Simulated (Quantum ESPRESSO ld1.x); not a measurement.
Task: These are the eigenvalues of the occupied orbitals of an atom or ion with whole-number occupations (hartree). Calculated with ld1.x of Quantum ESPRESSO 7.5: scalar-relativistic Kohn-Sham, LDA (Slater exchange, Perdew-Wang correlation), spin-polarised, spherical densities, point nucleus.

| orbital | eigenvalue |
|---|---|
| 1s up | -3994.78 |
| 1s down | -3994.74 |
| 2s up | -787.803 |
| 2s down | -787.781 |
| 2p up | -671.324 |
| 2p down | -671.295 |
| 3s up | -242.418 |
| 3s down | -242.392 |
| 3p up | -209.714 |
| 3p down | -209.685 |
| 3d up | -180.254 |
| 3d down | -180.227 |
| 4s up | -100.114 |
| 4s down | -100.067 |
| 4p up | -88.5433 |
| 4p down | -88.4915 |
| 4d up | -77.0405 |
| 4d down | -76.9853 |
| 5s up | -53.0181 |
| 5s down | -52.8068 |
| 5p up | -48.1703 |

Which element is it, and in what charge state? The configuration may be excited. Open shells, if any, are filled with parallel spins first.

Result: Z = 89, actinium, charge +39: Ac39+ in [Kr] 4d10 5s2 5p2. The list shows which subshells hold electrons but not how many an open one holds; the 1s level, -3994.8 hartree, gives Z - s = 89.4 by -(Z - s)^2/2, which with screening and relativity narrows Z to a few neighbours, and the depths of the outer levels then fix element, charge and occupations together.

Cost: the calculation behind this needed 0.81 s (wall time) on one thread (processor not recorded).
